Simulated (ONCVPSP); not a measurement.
**Scattering properties, ONCV potential for Cd**

* Element: cadmium (Cd)
* Generator: ONCVPSP 4.0.1
* Type: optimised norm-conserving Vanderbilt (ONCV)
* Functional: LDA (Perdew-Wang 92)
* Relativity: scalar-relativistic
* Frozen core: [Kr]
* Valence charge: 12
* Reference configuration: 4d10 5s1.5 5p0.5
* Partial waves: 5s: rc 1.90 bohr, ncon 4, nbas 8, qcut 4.2 1/bohr, 2 projectors, debl 0.4 Ha; 5p: rc 2.80 bohr, ncon 3, nbas 6, qcut 2.3 1/bohr, 3 projectors, debl 1.3 Ha; 4d: rc 1.45 bohr, ncon 4, nbas 8, qcut 9.7 1/bohr, 2 projectors, debl 0.8 Ha
* Local potential: polynomial inside 1.05 bohr (lpopt 3, dvloc0 0 Ha)
* Core correction: Teter function, fcfact 3.25, rcfact 1.6

The phase is arctan(r·R′/R) of the radial function R(r), unwrapped; energies in Ha, scanned from -2 to 5 Ha. A pole is an energy at which the radial function vanishes at the test radius. The pseudo phase is shifted by a multiple of π to meet the all-electron one at the reference energy, and phase errors are pseudo minus all-electron; the curves can meet again beyond the range given. Levels narrower than the energy grid can be missing from the lists of poles.

```csv
channel,radius (bohr),reference energy (Ha),"poles, all-electron","poles, pseudo",unbroken range about the reference energy with phases within 0.05 rad,phase error 1 Ha above the reference energy (rad)
s,1.93,-0.24,2.87,2.90,the whole range,+0.000
p,2.84,-0.07,"0.93, 4.58","0.93, 4.55",below 1.9,-0.000
d,1.47,-0.47,0.90,0.90,the whole range,+0.000
```

Note: ghosts flagged at negative energy: s at -89.7 eV; GHOST(+) flagged for p at 52.9 eV, s at 224.2 eV. A true bound ghost makes a file unfit for plane-wave use.

Phases in the p channel:

| E (Ha) | all-electron | pseudo |
| --- | --- | --- |
| -1.98 | 1.341 | 1.338 |
| -1.62 | 1.304 | 1.302 |
| -1.26 | 1.246 | 1.245 |
| -0.90 | 1.140 | 1.139 |
| -0.54 | 0.872 | 0.872 |
| -0.18 | -0.148 | -0.148 |
| 0.18 | -1.163 | -1.163 |
| 0.54 | -1.438 | -1.438 |
| 0.90 | -1.563 | -1.563 |
| 1.26 | -1.655 | -1.655 |
| 1.62 | -1.766 | -1.766 |
| 1.98 | -1.994 | -1.991 |
| 2.34 | -3.041 | -3.039 |
| 2.70 | -4.244 | -4.244 |
| 3.06 | -4.490 | -4.489 |
| 3.42 | -4.585 | -4.584 |
| 3.78 | -4.638 | -4.638 |
| 4.14 | -4.676 | -4.676 |
| 4.50 | -4.706 | -4.708 |
| 4.86 | -4.735 | -4.738 |

The ONCVPSP run behind this took 3.3 s of wall time on one thread (processor not recorded).
